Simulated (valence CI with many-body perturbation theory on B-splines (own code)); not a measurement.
## Which ion has this spectrum?

A relativistic CI+MBPT calculation for an atom or ion with 5 electrons gives these levels (eV):

| J | Parity | E | g |
| --- | --- | --- | --- |
| 1/2 | odd | 0 | 0.55 |
| 1/2 | even | 503 | 1.91 |
| 3/2 | odd | 8024 | 1.26 |
| 3/2 | even | 8368 | 1.57 |
| 5/2 | even | 8407 | 1.24 |
| 3/2 | even | 8542 | 0.93 |
| 1/2 | even | 8546 | 1.27 |
| 3/2 | odd | 9050 | 1.26 |
| 5/2 | even | 16417 | 1.38 |
| 1/2 | even | 16602 | 1.88 |
| 3/2 | even | 16604 | 1.13 |
| 3/2 | odd | 16983 | 1.40 |
| 5/2 | odd | 16997 | 1.12 |
| 1/2 | odd | 17102 | 0.55 |

The energies are calculated, and their last digits are not significant.

**Question.** Which is it?
A. Db100+
B. Hs103+
C. Sg101+
D. Rf99+

**Answer.** A. Db100+, ground level (2s^2 2p1/2) J=1/2.

Time and hardware: the calculation behind this needed 1.7 min (wall time) on one thread of Arm Neoverse V1. The host was shared with other jobs.
